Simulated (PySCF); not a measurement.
C3H3, doublet (typed; the unrestricted solution is spin-contaminated), geometry from GFN2-xTB; MP2/6-31G run with PySCF.

This input is right and runs as meant.

PySCF was given this input:
```python
from pyscf import gto, scf, mp

mol = gto.Mole()
mol.atom = '''
    C     0.00140388   -0.01899720    0.10918779
    C     0.01684836   -0.22799011    1.31038999
    C    -0.01571971    0.21271738   -1.22260886
    H     0.03012627   -0.40766541    2.34308704
    H     0.89984787    0.24626573   -1.78481618
    H    -0.94516933    0.36701923   -1.74008438
'''
mol.basis = '6-31g'
mol.spin = 1
mol.verbose = 5
mol.build()

mf = scf.UHF(mol)
mf.kernel()

pt = mp.MP2(mf)
pt.kernel()
print('E(MP2) = %.10f' % pt.e_tot)
mf.analyze()
```

It converges to -115.44001 Eh.

Edit:
```diff
 mf = scf.UHF(mol)
-mf.kernel()
+mf.kernel
+print('E =', mf.e_tot)
 print('E(MP2) = %.10f' % pt.e_tot)
-mf.analyze()
```

**Question.** What does the program do after this edit?

**Answer.** mf.kernel was named but not called. The script prints E = 0, as no SCF has run by then; the correlated step runs the SCF itself and ends at -115.44001 Eh, so the printed SCF energy alone is wrong.

Edit:
```diff
 mol.spin = 1
+mol.max_memory = 4
 mol.build()
```

**Question.** What happens when this is run?

**Answer.** max_memory was typed in GB, but PySCF reads MB. The program accepts it and gives the same energy as the correct input, -115.44001 Eh, so here the slip does no harm.

Edit:
```diff
 mol.spin = 1
+mol.charge = 1
 mol.build()
```

**Question.** Predict the outcome of the edited job.

**Answer.** The charge was typed as 1. The program stops before any SCF cycle: `RuntimeError: Electron number 20 and spin 1 are not consistent`.

Edit:
```diff
 mol.basis = '6-31g'
-mol.spin = 1
+mol.spin = 2
 mol.build()
```

**Question.** What happens when this is run?

**Answer.** spin was given the multiplicity 2S+1, but PySCF reads 2S. The program stops before any SCF cycle: `RuntimeError: Electron number 21 and spin 2 are not consistent`.
